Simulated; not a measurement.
Results of a calculation; reference values are marked as such.
Task: Spin polarisation of the 5f10 shell in the einsteinium ion Es3+. Start: [Rn] 5f(up 5, down 5); electrons of 5f are moved from spin down to spin up, other shells keep equal spins. Level of theory: scalar-relativistic Kohn-Sham, PBEsol, spin-polarised, spherical densities, finite nucleus; Fermi nuclear charge, rms radius of each element as measured or else 0.836 A^(1/3) + 0.57 fm (a radial shooting solver on a logarithmic mesh with Libxc functionals). Estimate the energy gained and the exchange splitting at a moment of 4 Bohr magnetons.

Result: At moment 4 the spin-polarisation energy is -2.360 eV and the 5f exchange splitting 2.363 eV, that is 0.591 eV per Bohr magneton; E = -I m^2/4 would give I = 0.590 eV.

Of two timed runs behind this, the shorter needed 0.33 s of wall time and the longer 0.34 s, on one thread (processor not recorded).
